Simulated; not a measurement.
A set of 12 reactions (redistribution), with CCSD(T)/CBS values in kJ/mol:

```
                                                                                       reaction      ΔE
                  `[BH2][SbH][SiH3]` + `[OH][SnH2][Cl]` → `[BH2][SnH2][OH]` + `[SiH3][SbH][Cl]`    73.2
                    `C[O][InH][Br]` + `C[N](C)[AlH][Cl]` → `C[N](C)[InH][Br]` + `C[O][AlH][Cl]`   -31.2
                    `[OH][SnH2][SeH]` + `[SH][SnH2][SH]` → `[SH][SnH2][SeH]` + `[OH][SnH2][SH]`    -1.0
                                          `BN=C` + `B[N]([GeH3])CF` → `C=NBF` + `B[N](C)[GeH3]`  -174.7
                               `C=N[BH][AlH][NH2]` + `[F][GaH2]` → `C=NBF` + `[NH2][AlH][GaH2]`   -49.7
                  `[CH3][SnH]([OH])[F]` + `OCS[SiH3]` → `[CH3][Sn]([OH])([OH])[F]` + `CS[SiH3]`  -125.4
                                  `C[S][AlH][F]` + `BO[SiH2]B` → `[BH2][AlH][S]C` + `BO[SiH2]F`    41.2
                               `CS[SiH](O)F` + `C[O][Mg][SH]` → `CO[SiH](F)SC` + `[OH][Mg][SH]`    -2.8
                              `[F][Mg][O][SiH3]` + `CO[SiH3]` → `C[O][Mg][F]` + `[SiH3]O[SiH3]`    21.5
        `[OH][GeH]` + `CC(C)[O][Ga]([Br])[O][SiH3]` → `CC(C)[O][Ge][OH]` + `[SiH3][O][GaH][Br]`   -60.9
              `[NH2][GeH]([OH])[F]` + `[NH2][Mg][Cl]` → `[NH2][GeH]([F])[Cl]` + `[NH2][Mg][OH]`    51.4
`S[SiH](Cl)[O][GaH2]` + `[CH3][Al]([SiH3])[Cl]` → `[CH3][Al]([Cl])[GaH2]` + `[SiH3]O[SiH](S)Cl`   -25.8
```

Program: an electronic-structure code. Geometries: PBE0-D4/def2-TZVP. ΔE: electronic, gas phase. CBS: MP2 limit from def2 TZ/QZ plus the TZ coupled-cluster correction, frozen cores. This one scheme is used for every species. DFT in def2-TZVPP. B3LYP here is the variant with VWN-RPA as its local correlation; programs differ in this. Elements past krypton have def2 core potentials. For Br, Ga, Ge, In, Mg, Sb, Se, Sn outer-core shells are correlated without core-valence functions, which leaves a few kJ/mol of doubt a bond. Scalar relativity is left out up to krypton. One conformer a species, not always the lowest.

(1) Give the mean, mean absolute and largest difference (level minus CCSD(T)/CBS, kJ/mol) for: r2SCAN-D4, B3LYP-D4, ωB97X-V, ωB97M-V, PBE, r2SCAN, PBE0, B3LYP, HF/def2-TZVPP, CCSD/def2-TZVPP, HF/def2-QZVPP, MP2/def2-QZVPP, SCS-MP2/def2-QZVPP, CCSD/CBS(def2). (Best estimate.)

The largest T1 diagnostic in the set is 0.017, for `C=N[BH][AlH][NH2]` (customary mark 0.02).

CCSD(T)/CBS is a level of theory with its own doubt, and the functionals carry their triple-zeta basis error, so these figures describe this set and don't rank the functionals.

## Answers

(1) The program gave:
```csv
level,mean,mean absolute,largest
r2SCAN-D4,3.5,4.6,11.7
B3LYP-D4,0.4,3.8,9.2
ωB97X-V,1.7,3.2,9.0
ωB97M-V,0.2,2.7,8.9
PBE,4.4,7.3,14.9
r2SCAN,3.4,4.7,11.0
PBE0,2.6,4.0,14.0
B3LYP,0.5,4.0,-9.5
HF/def2-TZVPP,-2.2,7.7,-25.6
CCSD/def2-TZVPP,0.9,2.5,7.3
HF/def2-QZVPP,-2.3,7.8,-23.2
MP2/def2-QZVPP,-0.6,3.2,8.2
SCS-MP2/def2-QZVPP,-0.7,1.6,-4.3
CCSD/CBS(def2),-1.1,1.7,-5.8
```

Wall-clock times of runs on species here (4 to 18 atoms): PBE0-D4/def2-TZVPP single point (47 runs), 0.6 to 7 s each on 2 to 4 threads, plus one NVIDIA H100 GPU for 4 of the runs; r2SCAN-D4/def2-TZVPP single point (47 runs), 1 to 9 s each on 2 to 4 threads, plus one NVIDIA H100 GPU for 4 of the runs; wB97X-V/def2-TZVPP single point (47 runs), 1.7 to 14 s each on 2 to 4 threads, plus one NVIDIA H100 GPU for 4 of the runs; wB97M-V/def2-TZVPP single point (47 runs), 2.2 to 23 s each on 2 to 4 threads, plus one NVIDIA H100 GPU for 4 of the runs; PBE0-D4/def2-TZVP relaxation (47 runs), 4.9 s to 4.2 min each on 2 to 4 threads, plus one NVIDIA H100 GPU for 6 of the runs; PBE0-D4/def2-TZVP vibrational analysis (41 runs), 14 s to 4.4 min each on 2 to 4 threads, plus one NVIDIA H100 GPU for 3 of the runs. They ran on various AMD EPYC, Arm Neoverse and Intel Xeon processors (where recorded). Some hosts and some GPUs were shared, so the times are rough. The program was a development build.
